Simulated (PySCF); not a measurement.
Someone meant to run PySCF with CAMB3LYP/def2-SV(P) on IK, charge -1, doublet, at the geometry of the source list (a state made from the parent by changing its charge; the spin is typed, not shown lowest) (core potentials on I).

Here is a job for PySCF.
```python
from pyscf import gto, scf, dft

mol = gto.M(
    atom='''
K    -1.05890000   -0.75220000   -0.90220000
I    -0.42356000   -0.30088000   -0.36088000
''',
    basis='def2-sv(p)',
    ecp={'I': 'def2-sv(p)'},
    charge=-1,
    spin=1,
    verbose=3,
)

mf = dft.UKS(mol)
mf.xc = 'camb3lyp'
mf.kernel()
mf.analyze()
```

It wrote (shortened):

```
converged SCF energy = -887.519563581279  <S^2> = 0.75040377  2S+1 = 2.0004037
**** MO energy ****
                             alpha | beta                alpha | beta
MO #1   energy= -130.473626779231  | -130.473363103327  occ= 1 | 1
MO #2   energy= -14.1974401570689  | -14.197097405827   occ= 1 | 1
MO #3   energy= -11.4817591895427  | -11.4815760293815  occ= 1 | 1
MO #4   energy= -11.3795459601685  | -11.3793074248043  occ= 1 | 1
MO #5   energy= -11.3795447383886  | -11.3793061027943  occ= 1 | 1
MO #6   energy= -7.7926795170014   | -7.79245228373819  occ= 1 | 1
MO #7   energy= -5.77787001255847  | -5.77762792928199  occ= 1 | 1
MO #8   energy= -5.53983225438698  | -5.53971173421298  occ= 1 | 1
MO #9   energy= -5.53780350645266  | -5.53768216314777  occ= 1 | 1
MO #10  energy= -2.76286135877345  | -2.7624046247573   occ= 1 | 1
MO #11  energy= -2.743115873963    | -2.74301882175735  occ= 1 | 1
MO #12  energy= -2.74231831717265  | -2.74222049938061  occ= 1 | 1
MO #13  energy= -2.4538355535219   | -2.45371705643898  occ= 1 | 1
MO #14  energy= -2.45376764937909  | -2.45364923413     occ= 1 | 1
MO #15  energy= -1.86180690998808  | -1.86099578358616  occ= 1 | 1
MO #16  energy= -1.20216915267157  | -1.20154973198117  occ= 1 | 1
MO #17  energy= -1.20162472717771  | -1.20100334353332  occ= 1 | 1
MO #18  energy= -0.98589869201561  | -0.985430522887917 occ= 1 | 1
MO #19  energy= -0.509863756944625 | -0.508700052139616 occ= 1 | 1
MO #20  energy= -0.320168125437477 | -0.319388733645674 occ= 1 | 1
MO #21  energy= -0.320066421665055 | -0.319282494057892 occ= 1 | 1
MO #22  energy= -0.0747511721156044 | -0.0718990334001717 occ= 1 | 1
MO #23  energy= 0.0326146472148636 | 0.0834417051727467 occ= 1 | 0
MO #24  energy= 0.102032558444544  | 0.102961831092701  occ= 0 | 0
MO #25  energy= 0.102058603906773  | 0.10298774468109   occ= 0 | 0
MO #26  energy= 0.109397975660431  | 0.108683823626396  occ= 0 | 0
MO #27  energy= 0.109439130183469  | 0.108731980485826  occ= 0 | 0
MO #28  energy= 0.134787251398413  | 0.134998891644836  occ= 0 | 0
MO #29  energy= 0.218487950231797  | 0.221986216882442  occ= 0 | 0
MO #30  energy= 0.297759003541127  | 0.29995266988971   occ= 0 | 0
MO #31  energy= 0.297774198955762  | 0.299974401353468  occ= 0 | 0

WARN: System has nonzero charge -1; the dipole moment is origin-dependent.
Location of origin: [0. 0. 0.]

Dipole moment(X, Y, Z, Debye):  5.70765,  4.04632,  4.85961
```

Task: Diagnose this run.

Result: Atom 2 was placed far too close to atom 1. The run ends without an error, but with the wrong result: -887.51956 Eh against -897.67641 Eh for the correct input (10.16 Eh). Signs: nuclear repulsion 264.90 Eh in place of 79.47 Eh. Mend: move it back to a bonding distance.
```diff
     atom='''
-K    -1.05890000   -0.75220000   -0.90220000
-I    -0.42356000   -0.30088000   -0.36088000
+K    -1.058900   -0.752200   -0.902200
+I     1.058900    0.752200    0.902200
 ''',
```
